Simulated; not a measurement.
Results of a calculation; reference values are marked as such.
Correlation energies from several functionals, in hartree. Species: Cr14+ [Ne]; Cn [Rn] 5f14 6d10 7s2. Level of theory: non-relativistic Kohn-Sham, exchange-only PBE, spin-polarised, spherical densities, point nucleus (a radial shooting solver on a logarithmic mesh with Libxc functionals). Every spin shell is full or empty, so the densities are truly spherical. Functionals are evaluated on that one density, not self-consistently.

functional     Cr14+       Cn
PW92         -1.0652  -12.201
PZ           -1.0656  -12.219
PBEsol      -0.50385  -8.2388
LYP         -0.46673  -6.2556
P86         -0.55174  -8.2911
revTPSS     -0.43414  -7.4641
SCAN        -0.41158  -7.4727
r2SCAN      -0.41629  -7.4727
Tao-Mo      -0.38787  -7.2883

Of two timed runs behind this, the shorter took 0.16 s of wall time and the longer 0.36 s, on one thread (processor not recorded).
